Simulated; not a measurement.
The gradient vanishes at this geometry of [BCl4]− (point group D4h).

```xyz
5

B      0.0000     0.0000     0.0000
Cl     1.9735     0.0000     0.0000
Cl     0.0000     1.9735     0.0000
Cl    -1.9735     0.0000     0.0000
Cl     0.0000    -1.9735     0.0000
```
Charge -1, spin multiplicity 1.

Problem. Minimum or saddle, according to PBE0-D3(BJ)/def2-TZVPD, restricted as run?

Solution. Saddle of order 2, 157i, 76i cm⁻¹. Modes (cm⁻¹): 157i, 76i, 308, 308, 325, 364, 442, 442, 524. The lowest imaginary mode moves mainly Cl2, Cl3, Cl4, Cl5. Stepping along it and relaxing lowers the energy by 3.58 eV: the bonds are kept, in a shape that is tetrahedral (that point against this one: B–Cl 1.86 against 1.97 Å; sorted bond angles differing by up to 71°), and the point group is then Td (minimum). The finite-difference Hessian keeps the D3 coordination weights fixed.
